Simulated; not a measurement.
Input (CCSD(T)/aug-cc-pVDZ):

Input:
```yaml
crystal:
  periodic: [false, false, false]
  atoms:
    - {symbol: C, position_ang: [-0.00057125, -0.00152538, 0.99189986]}
    - {symbol: C, position_ang: [0.00057125, 0.00152538, -0.99189986]}
    - {symbol: H, position_ang: [1.07530683, 0.00252215, 1.13366731]}
    - {symbol: H, position_ang: [-0.54232627, 0.92793247, 1.13415883]}
    - {symbol: H, position_ang: [-0.53493815, -0.93568192, 1.13129715]}
    - {symbol: H, position_ang: [0.53493815, 0.93568192, -1.13129715]}
    - {symbol: H, position_ang: [-1.07530683, -0.00252215, -1.13366731]}
    - {symbol: H, position_ang: [0.54232627, -0.92793247, -1.13415883]}
basis:
  gaussian:
    orbitals: aug-cc-pVDZ
total_charge: 1
magnetization: {spin_polarized: true, initial_magnetization: 1}
correlation: {method: ccsd_t, electrons: outside_noble_gas}
output: {forces: true}
```

Output:

```
Functional definition: HF
integrals: 0.21 GiB planned
978 factors; integrals over basis functions are off by at most 6.8e-4 eV
mean field: 0.26 GiB planned
mean field evaluation 1: about -2143.8966 eV, gradient 1.9e1 eV
mean field evaluation 2: about -2143.9016 eV, gradient 1.9e1 eV
mean field evaluation 4: about -2145.9314 eV, gradient 1.3e0 eV
mean field evaluation 8: about -2145.9497 eV, gradient 6.7e-4 eV
mean field evaluation 16: about -2145.9497 eV, gradient 2.7e-6 eV
mean field -2145.94966691 eV, -78.8621956820 hartree, gradient 2.7e-6 eV, S^2 0.759436; 0 other end points of the search recorded, 0 dependent functions left out
2 core orbitals not correlated
reference -2145.94966691 eV, -78.8621956820 hartree; 7, 6 occupied and 91, 92 virtual orbitals, 978 factors
too little memory for Intel AMX tiles; the run may be slower
densities: 1.30 GiB planned
second order -7.14526590 eV of doubles, -0.00000000 eV of singles
coupled cluster: 0.78 GiB planned
cycle   1  -8.02224312 eV  change   -8.8e-1 eV  update   5.7e-2
cycle   2  -8.29952388 eV  change   -2.8e-1 eV  update   1.9e-2
cycle   3  -8.31710056 eV  change   -1.8e-2 eV  update   5.0e-3
cycle   4  -8.31694301 eV  change    1.6e-4 eV  update   1.8e-3
cycle   5  -8.31693966 eV  change    3.4e-6 eV  update   6.5e-4
cycle   6  -8.31696030 eV  change   -2.1e-5 eV  update   1.5e-4
cycle   7  -8.31696179 eV  change   -1.5e-6 eV  update   4.6e-5
cycle   8  -8.31695499 eV  change    6.8e-6 eV  update   1.3e-5
cycle   9  -8.31695249 eV  change    2.5e-6 eV  update   3.9e-6
cycle  10  -8.31695317 eV  change   -6.8e-7 eV  update   1.2e-6
perturbative correction -0.20051089 eV, -0.0073686393 hartree
the calculation of the forces begins
Total energy: -2154.46713097 eV, -79.1752067128 hartree
Atom 0 at    -0.000571    -0.001525     0.991900 Å, force     0.000233     0.000622    -0.404244 eV/Å
Atom 1 at     0.000571     0.001525    -0.991900 Å, force    -0.000233    -0.000622     0.404244 eV/Å
Atom 2 at     1.075307     0.002522     1.133667 Å, force     0.504079     0.001918     0.052563 eV/Å
Atom 3 at    -0.542326     0.927932     1.134159 Å, force    -0.253815     0.435491     0.052793 eV/Å
Atom 4 at    -0.534938    -0.935682     1.131297 Å, force    -0.250354    -0.437650     0.051453 eV/Å
Atom 5 at     0.534938     0.935682    -1.131297 Å, force     0.250354     0.437650    -0.051453 eV/Å
Atom 6 at    -1.075307    -0.002522    -1.133667 Å, force    -0.504079    -0.001918    -0.052563 eV/Å
Atom 7 at     0.542326    -0.927932    -1.134159 Å, force     0.253815    -0.435491    -0.052793 eV/Å
Dipole moment:     0.000000     0.000000    -0.000000 e Å
```

It need not be the lowest isomer of its formula.
